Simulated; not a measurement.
Coupled-cluster diagnostics for Mg₃N₂⁺.

Geometry of the doublet (PBE-D4/def2-SVP):

```xyz
5

Mg    1.566    0.060    0.073
Mg   -0.864    0.974    0.876
Mg   -0.702   -1.034   -0.948
N     0.012    0.916   -1.007
N    -0.012   -0.916    1.007
```

Correlated methods freeze 5 core orbitals; core or outer-core shells of Mg are correlated, in sets that lack core-valence functions. In CCSD on the charge 1 doublet the largest single amplitude is 1.00, so its Hartree–Fock determinant may place the open shell otherwise than the density functionals do. Another isomer (doublet) lies 1.86 eV lower at PBE0-D4/def2-TZVP; other spin states weren't run for this one.

Q: Estimate the CCSD(T) correlation energy, the shares of MP2 and (T), T1 and the reference's ⟨S²⟩ for: charge 1, doublet, own geometry in def2-SVP; and the rough time on 4 threads of Arm Neoverse V2 on a shared host.

A: 
```tsv
state	basis	correlation (eV)	MP2 share (%)	(T) share (%)	T1	⟨S²⟩ (pure)	wall time	remarks
charge 1, doublet, own geometry	def2-SVP	-11.826	83.7	4.6	0.124	1.85 (0.75)	19 s	large T1 (0.124), spin-contaminated (⟨S²⟩ 1.85)
```
Customary marks for T1 are 0.02 (closed shells), 0.045 (open shells) and about 0.05 (3d metals). T1 exceeds 0.02 in 1 of 1 rows and 0.045 in 1; the higher it lies, the less the single-reference result can be trusted.
